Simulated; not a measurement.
Consider the redistribution: `C[CH2][Al]([NH2])[OH]` + `[SiH3]C[SeH]` → `[NH2][Al]([OH])[CH2][SiH3]` + `CC[SeH]`.

Calculated with an electronic-structure code (gas phase, PBE0-D4/def2-TZVP geometries, no zero-point term in ΔE). CBS: MP2 limit from def2 TZ/QZ plus the TZ coupled-cluster correction, frozen cores. DFT in def2-TZVPP. For Se outer-core shells are correlated without core-valence functions, which leaves a few kJ/mol of doubt a bond. Scalar relativity is left out up to krypton. One conformer a species, not always the lowest.

Q: Is it downhill or uphill in electronic energy at CCSD(T)/CBS, and by how much? (Estimate.)

A: the program gave: Downhill: ΔE = -33.3 kJ/mol.

Q: What do these levels give: BLYP-D4, BHLYP-D4, CAM-B3LYP-D4, B2PLYP, PBE-QIDH, PBE, HF/def2-SVP, CCSD/def2-SVP, HF/def2-TZVPP, HF/def2-QZVPP, MP2/CBS(def2), CCSD/CBS(def2)? (Best estimate.)

A: Computed: BLYP-D4 -30.6, BHLYP-D4 -33.7, CAM-B3LYP-D4 -33.2, B2PLYP -33.2, PBE-QIDH -35.1, PBE -32.2, HF/def2-SVP -36.3, CCSD/def2-SVP -35.3, HF/def2-TZVPP -35.2, HF/def2-QZVPP -35.0, MP2/CBS(def2) -34.4, CCSD/CBS(def2) -33.3 kJ/mol.

Largest T1 diagnostic among the species: 0.011.

From BLYP to BHLYP (50 % exact exchange), in def2-TZVPP and without D4, ΔE moves by −3.1 kJ/mol. Leaving LDA and LC-ωPBE aside and taking each functional with its dispersion term where it has one, the values, not all of them listed here, spread over 6.9 kJ/mol, from B97M-V to BLYP-D4.

Wall-clock times of runs on species here (9 to 13 atoms): BLYP-D4/def2-TZVPP single point (4 runs), 1.9 to 2.8 s each; PBE0-D4/def2-TZVP vibrational analysis (4 runs), 2.3 to 3.4 min each. They ran on 2 to 4 threads of Arm Neoverse V1 or Arm Neoverse V2 (where recorded). Some hosts were shared, so the times are rough. The program was a development build.
